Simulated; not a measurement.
A set of 12 reactions (substitution), with CCSD(T)/CBS values in kJ/mol:

```json
{"reaction": "`CC(=N)[SiH3]` + H–F → `N=C(F)[SiH3]` + CH₄", "ΔE": "9.4"}
{"reaction": "`BCC(N)F` + `OCS` → `NC(F)OCS` + `BC`", "ΔE": "0.7"}
{"reaction": "`CCSC(C)C` + `[OH][InH][F]` → `CC(C)[O][InH][F]` + `CCS`", "ΔE": "30.0"}
{"reaction": "`CC#[C][GeH2][NH2]` + `C[Si](N)(O)Br` → `CO[Si](C)(N)Br` + `C#[C][GeH2][NH2]`", "ΔE": "78.2"}
{"reaction": "`CCCBr` + `N#CO` → `CCOC#N` + `CBr`", "ΔE": "32.8"}
{"reaction": "`C[SiH]([SiH3])CF` + HI → `CI` + `FC[SiH2][SiH3]`", "ΔE": "43.8"}
{"reaction": "`O=CS[SiH3]` + `C#CO` → `C#COC=O` + `[SiH3]S`", "ΔE": "-1.3"}
{"reaction": "`C[CH2][InH][F]` + H₂Te → `CC[TeH]` + `[F][InH2]`", "ΔE": "15.7"}
{"reaction": "`[CH3][Ge]([F])([F])[F]` + `[SH][SnH2][Cl]` → `C[S][SnH2][Cl]` + `[F][GeH]([F])[F]`", "ΔE": "70.8"}
{"reaction": "`C=[C](C)[AlH2]` + `CNC=N` → `C/N=C/NC` + `C=[CH][AlH2]`", "ΔE": "22.3"}
{"reaction": "`O=CO[SiH2][SiH2]O` + `BS` → `BSC=O` + `O[SiH2][SiH2]O`", "ΔE": "48.8"}
{"reaction": "`CN[SiH](O)Br` + `O[SiH2][SeH]` → `C[Se][SiH2]O` + `N[SiH](O)Br`", "ΔE": "-31.8"}
```

Isolated molecules relaxed with PBE0-D4/def2-TZVP; ΔE leaves out vibrations. CBS: MP2 limit from def2 TZ/QZ plus the TZ coupled-cluster correction, frozen cores. This one scheme is used for every species. DFT in def2-TZVPP. B3LYP here is the variant with VWN-RPA as its local correlation; programs differ in this. Elements past krypton have def2 core potentials. For Br, Ge, I, In, Se, Sn, Te outer-core shells are correlated without core-valence functions, which leaves a few kJ/mol of doubt a bond. Scalar relativity is left out up to krypton. One conformer a species, not always the lowest.

Task: Give the mean, mean absolute and largest difference (level minus CCSD(T)/CBS, kJ/mol) for: r2SCAN-D4, B3LYP-D4, ωB97X-V, PBE, r2SCAN, MP2/def2-TZVPP, SCS-MP2/def2-TZVPP, CCSD/def2-TZVPP, HF/def2-QZVPP, MP2/def2-QZVPP, SCS-MP2/def2-QZVPP, HF/CBS(def2), MP2/CBS(def2), CCSD/CBS(def2). (An estimate is asked.)

Result: Computed: 
| level | mean | mean absolute | largest |
| --- | --- | --- | --- |
| r2SCAN-D4 | -1.8 | 5.5 | -22.3 |
| B3LYP-D4 | -3.1 | 4.7 | -17.2 |
| ωB97X-V | -2.7 | 5.6 | -18.1 |
| PBE | -2.2 | 5.3 | -21.7 |
| r2SCAN | -2.2 | 5.5 | -23.7 |
| MP2/def2-TZVPP | 1.2 | 2.5 | 7.1 |
| SCS-MP2/def2-TZVPP | -1.7 | 2.2 | -5.4 |
| CCSD/def2-TZVPP | -0.9 | 3.7 | -7.9 |
| HF/def2-QZVPP | -6.8 | 10.6 | -21.7 |
| MP2/def2-QZVPP | 1.6 | 3.0 | 9.0 |
| SCS-MP2/def2-QZVPP | -1.2 | 2.0 | 3.7 |
| HF/CBS(def2) | -6.8 | 10.6 | -21.7 |
| MP2/CBS(def2) | 2.0 | 4.0 | 10.4 |
| CCSD/CBS(def2) | -0.1 | 1.1 | -3.6 |

The largest T1 diagnostic in the set is 0.018, for `BSC=O` (customary mark 0.02).

CCSD(T)/CBS is a level of theory with its own doubt, and the functionals carry their triple-zeta basis error, so these figures describe this set and don't rank the functionals.

Wall-clock times of runs on species here (2 to 18 atoms): PBE0-D4/def2-TZVPP single point (48 runs), 0.15 to 14 s each on 2 to 4 threads, plus one NVIDIA H100 GPU for 4 of the runs; r2SCAN-D4/def2-TZVPP single point (48 runs), 0.5 to 11 s each on 2 to 4 threads, plus one NVIDIA H100 GPU for 4 of the runs; wB97X-V/def2-TZVPP single point (48 runs), 0.4 to 16 s each on 2 to 4 threads, plus one NVIDIA H100 GPU for 4 of the runs; MP2/def2-QZVPP single point (36 runs), 3.3 to 33 s each on 2 to 4 threads, plus one NVIDIA H100 GPU for 7 of the runs; PBE0-D4/def2-TZVP relaxation (48 runs), 0.76 to 79 s each on 2 to 4 threads, plus one NVIDIA H100 GPU for 6 of the runs; PBE0-D4/def2-TZVP vibrational analysis (33 runs), 1.2 s to 5.9 min each on 2 to 4 threads. They ran on various AMD EPYC, Arm Neoverse and Intel Xeon processors (where recorded). Some hosts and some GPUs were shared with other jobs. The program was a development build.
